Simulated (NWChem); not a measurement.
System: AlAsH₃F₃; SMILES of its parts [AsH3].[F][Al]([F])[F]

NWChem input:

```
start job
memory heap 200 mb stack 900 mb global 1100 mb
geometry units angstroms noautoz
  Al     0.000000     0.000000     1.147836
  F     -0.040838     1.658853     1.388463
  F      1.457027    -0.794060     1.388463
  F     -1.416190    -0.864793     1.388463
  As     0.000000     0.000000    -1.441145
  H      1.130608     0.691978    -2.185943
  H     -1.164575     0.633146    -2.185943
  H      0.033967    -1.325124    -2.185943
end
basis spherical
  Al library 6-31g*
  F library 6-31g*
  As library 6-31g*
  H library 6-31g*
end
dft
  xc becke97-2
  iterations 150
  mulliken
end
task dft energy
```

NWChem printed, in part:

```
             Northwest Computational Chemistry Package (NWChem) 7.3.0
             --------------------------------------------------------

 C3  symmetry detected

                             Geometry "geometry" -> ""
                             -------------------------

 Output coordinates in angstroms (scale by  1.889725989 to convert to a.u.)

  No.       Tag          Charge          X              Y              Z
 ---- ---------------- ---------- -------------- -------------- --------------
    1 Al                  13.0000     0.00000000     0.00000000     1.17027343
    2 F                    9.0000    -0.10096578     1.65628085     1.41090043
    3 F                    9.0000     1.48486418    -0.74070150     1.41090043
    4 F                    9.0000    -1.38389840    -0.91557935     1.41090043
    5 As                  33.0000    -0.00000000     0.00000000    -1.41870757
    6 H                    1.0000     1.10477104     0.73252236    -2.16350557
    7 H                    1.0000    -1.18676849     0.59049861    -2.16350557
    8 H                    1.0000     0.08199745    -1.32302096    -2.16350557

 Effective nuclear repulsion energy (a.u.)     438.2658940576

      Symmetry information
      --------------------

 Group name             C3
 Group number              5
 Group order               3
 No. of unique centers     4

                                 NWChem DFT Module
                                 -----------------

 Summary of "ao basis" -> "ao basis" (spherical)
 ------------------------------------------------------------------------------
       Tag                 Description            Shells   Functions and Types
 ---------------- ------------------------------  ------  ---------------------
 Al                          6-31g*                  8       18   4s3p1d
 F                           6-31g*                  6       14   3s2p1d
 As                          6-31g*                 12       32   5s4p3d
 H                           6-31g*                  2        2   2s

      Symmetry analysis of basis
      --------------------------

        a          36
        e+         31
        e-         31

  Rotation of axis

            General Information
            -------------------
          SCF calculation type: DFT
          Wavefunction type:  closed shell.
          No. of atoms     :     8
          No. of electrons :    76
           Alpha electrons :    38
            Beta electrons :    38
          Charge           :     0
          Spin multiplicity:     1
          Use of symmetry is: on ; symmetry adaption is: on
          Maximum number of iterations: 150
          AO basis - number of functions:    98
                     number of shells:    44
          Convergence on energy requested:  1.00D-06
          Convergence on density requested:  1.00D-05
          Convergence on gradient requested:  5.00D-04

              XC Information
              --------------
                   Becke 97-2 Method XC Functional
                     Hartree-Fock (Exact) Exchange  0.210
                 Becke 1997-2  Exchange Functional  1.000
                Becke 1997-2 Correlation Potential  1.000

             Grid Information
             ----------------
          Grid used for XC integration:  medium
          Radial quadrature: Mura-Knowles
          Angular quadrature: Lebedev.
          Tag              B.-S. Rad. Rad. Pts. Rad. Cut. Ang. Pts.
          ---              ---------- --------- --------- ---------
          Al                  1.25       88          10.0       590
          F                   0.50       49          11.0       434
          As                  1.15      112          11.0       590
          H                   0.35       45          11.0       434
          Grid pruning is: on
          Number of quadrature shells:   294
          Spatial weights used:  Erf1

      Superposition of Atomic Density Guess
      -------------------------------------

 Sum of atomic energies:       -2775.31579206

      Non-variational initial energy
      ------------------------------

 Total energy =   -2775.804203
 1-e energy   =   -4743.087396
 2-e energy   =    1529.017299
 HOMO         =      -0.385241
 LUMO         =      -0.015277

      Symmetry analysis of molecular orbitals - initial
      -------------------------------------------------

  Numbering of irreducible representations:

     1 a           2 e+          3 e-

  Orbital symmetries:

     1 a           2 a           3 a           4 a           5 e+
     6 e+          7 a           8 e+          9 e+         10 a
    11 a          12 e+         13 e+         14 a          15 e+
    16 e+         17 a          18 e+         19 e+         20 a
    21 e+         22 e+         23 a          24 e+         25 e+
    26 a          27 a          28 e+         29 e+         30 a
    31 e+         32 e+         33 e+         34 e+         35 a
    36 e+         37 e+         38 a          39 a          40 e+
    41 e+         42 a          43 e+         44 e+         45 a
    46 a          47 a          48 a

     ---------------------------------------------
      Total Density - Mulliken Population Analysis
     ---------------------------------------------

    Atom       Charge   Shell Charges
 -----------   ------   -------------------------------------------------------
    1 Al  13    11.25   2.00  2.00  5.97  0.48  0.45  0.07  0.08  0.19
    2 F    9     9.72   2.00  0.95  3.52  1.02  2.23  0.00
    3 F    9     9.72   2.00  0.95  3.52  1.02  2.23  0.00
    4 F    9     9.72   2.00  0.95  3.52  1.02  2.23  0.00
    5 As  33    33.00   2.00  2.00  6.00  2.00  5.99  1.29  2.43  0.32  0.89  6.91  2.95  0.22
    6 H    1     0.86   0.41  0.45
    7 H    1     0.86   0.41  0.45
    8 H    1     0.86   0.41  0.45

[...]
```

Level: B97-2/6-31G* (spherical d). Geometry: optimised at PBE-D3(BJ)/def2-SVP.
